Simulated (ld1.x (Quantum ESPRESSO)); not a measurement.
Plane-wave convergence, TM potential for Sr (Z = 38)

Sr, norm-conserving Troullier–Martins (Kleinman–Bylander form), made with ld1.x (Quantum ESPRESSO) 7.5 (PBEsol, scalar-relativistic). Core [Ar] 3d10, reference 4s2 4p6 4d0 5s1.75 5p0.25. Waves: 4p (bound): rc 1.90 bohr; 4d (bound, empty): rc 3.00 bohr; 4f channel at -0.1 Ry: rc 2.70 bohr; 4s (bound): rc 2.30 bohr. Local part: the s channel. Core correction: none.

Occupied shells without a wave of their own: 5p, 5s. They enter only through the test configuration that unscreens the potential.

The pseudo-atom Hamiltonian at the reference potential is diagonalised in spherical Bessel functions j_l(qr) that vanish at 20 bohr, with q² up to the cutoff. All-electron valence levels (Ry): 4p -1.7010, 5p -0.1044, 4d -0.1116, 4s -3.0295, 5s -0.2727.

**Question.** How do the lowest levels (Ry) of each channel move with the cutoff, and are there ghosts?

**Answer.**

```tsv
cutoff (Ry)	p #1	p #2	p #3	d #1	d #2	f #1	f #2	s #1	s #2	s #3	Σ f·Δε (mRy)
8	-1.6108	-0.0968	0.0383	-0.0534	0.0512	0.0839	0.1945	-3.0128	-0.3268	-0.0159	589.3
12	-1.6888	-0.1095	0.0341	-0.0988	0.0424	0.0838	0.1945	-3.0203	-0.3315	-0.0170	95.5
21	-1.6962	-0.1131	0.0329	-0.1115	0.0409	0.0838	0.1944	-3.0289	-0.3323	-0.0172	31.2
30	-1.7002	-0.1137	0.0327	-0.1116	0.0409	0.0838	0.1944	-3.0291	-0.3327	-0.0172	6.1
45	-1.7009	-0.1140	0.0326	-0.1116	0.0409	0.0838	0.1944	-3.0295	-0.3327	-0.0173	0.9
55	-1.7010	-0.1140	0.0326	-0.1116	0.0409	0.0838	0.1944	-3.0295	-0.3327	-0.0173	0.4
400	-1.7010	-0.1140	0.0326	-0.1116	0.0409	0.0838	0.1944	-3.0295	-0.3327	-0.0173	0.0
```

Result: no extra level below or beside the all-electron valence levels (p, d, f, s tested); 10 mRy is reached at 30 Ry and 1 mRy at 45 Ry.

The potential misses its own reference levels by up to 0.8 eV. Its largest configuration-test error is -2799 meV.

Cost: the calculation behind this took 3.9 s on one thread (processor not recorded).
